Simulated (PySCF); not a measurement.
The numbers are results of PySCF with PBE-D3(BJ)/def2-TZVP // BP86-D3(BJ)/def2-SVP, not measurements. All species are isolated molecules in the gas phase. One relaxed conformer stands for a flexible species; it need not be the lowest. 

Reference species: [Zn(N(CH3)2)2] (neutral, multiplicity 1).

```
Quantity     Value
--------  --------
LUMO      -1.11 eV
HOMO      -4.52 eV
```

Changed species: [Zn(OH)(N(CH3)2)] (1 of 2 OH replaced by N(CH3)2; the reference has 2 of 2 OH replaced by N(CH3)2).

Question: Give the shifts of the LUMO and HOMO.

Answer: the LUMO falls by 0.51 eV, to -1.62 eV; the HOMO falls by 0.20 eV, to -4.72 eV.
